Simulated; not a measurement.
The numbers below are computed, except where a source is named.
Exchange energies: the exact (Fock) value of the Kohn-Sham orbitals and density-functional approximations, in hartree. Species: C3+ [He] 2s1; Tc [Kr] 4d5 5s2. Code: a radial shooting solver on a logarithmic mesh with Libxc functionals. Model: non-relativistic Kohn-Sham, exchange-only PBE, spin-polarised, spherical densities, point nucleus. Every spin shell is full or empty, so the densities are truly spherical. Functionals are evaluated on that one density, not self-consistently.

functional	C3+	Tc
exact	-3.94063	-124.246
LDA	-3.4162	-117.85
PBE	-3.8905	-123.75
WC	-3.8106	-123.14
SOGGA	-3.7137	-121.29
B86b	-3.9261	-124.31
G96	-3.9366	-124.69
EV93	-4.1142	-124.05
APBE	-3.9522	-124.72
revTPSS	-3.9503	-123.18
r2SCAN	-3.9349	-124.18
MS2	-3.9579	-123.62
Tao-Mo	-3.9605	-123.33
TASK	-3.8810	-121.34
MVS	-3.9316	-124.31

Run times: of two timed runs behind this, the shorter took 0.08 s of wall time and the longer 0.23 s, on one thread (processor not recorded).
